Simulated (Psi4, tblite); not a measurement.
Interaction energy at the lowest point of the other level's approach curve of weakly bound pairs, at GFN2-xTB and at SAPT0.

Values in kJ/mol, from Psi4 and tblite. Where two bases are given, the first is that of GFN2-xTB. SAPT0 is a level with its own limits. The orientations were chosen at GFN2-xTB, which favours that level's own wells.

| system | basis | GFN2-xTB | SAPT0 | GFN2-xTB − SAPT0 |
|---|---|---|---|---|
| O=C=S.[GeH4] singlet | — / jun-cc-pVDZ | -6.7 | -2.1 | -4.6 |
| CC.O=S=O singlet | — / jun-cc-pVDZ | -9.1 | -2.2 | -6.9 |
| CC(C)=O.O=S=O singlet | — / jun-cc-pVDZ | -44.5 | -30.2 | -14.3 |
| CCC.O[SiH3] singlet | — / jun-cc-pVDZ | -9.6 | -4.5 | -5.1 |
| CC.O=C=S singlet | — / jun-cc-pVDZ | -4.1 | -2.2 | -1.9 |
| B1NBNBN1.c1ccsc1 singlet | — / jun-cc-pVDZ | -16.5 | -10.5 | -6.0 |
| CS.c1ccsc1 singlet | — / jun-cc-pVDZ | -12.1 | -10.9 | -1.2 |
| ClCl.[SiH3][SiH3] singlet | — / jun-cc-pVDZ | -3.8 | -0.9 | -2.9 |
| F[Si](F)(F)F.O=S=O singlet | — / jun-cc-pVDZ | -20.3 | -9.0 | -11.3 |
| B1NBNBN1.CC(C)=O singlet | — / jun-cc-pVDZ | -14.8 | -7.4 | -7.4 |

The mean difference from SAPT0 is -6.2 kJ/mol (median -5.5) and the mean absolute one 6.2 kJ/mol (median 5.5); GFN2-xTB lies above in 0 and below in 10 of 10 cases. It is closest for CS.c1ccsc1 singlet (-1.2), CC.O=C=S singlet (-1.9), ClCl.[SiH3][SiH3] singlet (-2.9) and furthest off for CC(C)=O.O=S=O singlet (-14.3), F[Si](F)(F)F.O=S=O singlet (-11.3), B1NBNBN1.CC(C)=O singlet (-7.4).
